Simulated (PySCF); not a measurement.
## Stretching AcN

Set-up: Ac ANO-RCC-VDZP, N ANO-RCC-VDZP; spin-free X2C with a Gaussian nucleus (PySCF 2.14). Energies in eV from Ac (6d1 7s2) + N in their ground configurations at the same level. State: triplet, about 0.2 electrons in the 5f shell (Mulliken).

| R (Å) | PBE |
| --- | --- |
| 1.817 | -3.373 |
| 1.898 | -3.886 |
| 1.958 | -4.082 |
| 2.019 | -4.156 |
| 2.080 | -4.132 |
| 2.160 | -3.986 |

Question: Put a parabola through the three lowest points of the PBE curve and estimate Re, k and ωe (reduced mass 13.19 u; 1 eV/Å² = 0.16022 mdyn/Å; ωe = 1302.8·√(k/μ) cm⁻¹).

Answer: Through R = 1.958, 2.019, 2.08 Å the second-order coefficient is 13.2 eV/Å², so Re ≈ 2.035 Å, k ≈ 4.22 mdyn/Å and ωe ≈ 737 cm⁻¹. A polynomial fit of higher order to the unrounded PBE energies gives Re = 2.032 Å, k = 4.01 mdyn/Å, ωe = 718 cm⁻¹; anharmonicity and rounding make the difference.

The higher-order fit for each curve: PBE: Re = 2.032 Å, ωe = 718 cm⁻¹, De = 4.16 eV.

Spin–orbit coupling is left out, which matters for elements this heavy, above all for dissociation energies. With d or f electrons several states lie close, and the lowest PBE0 determinant need not be the measured ground state.
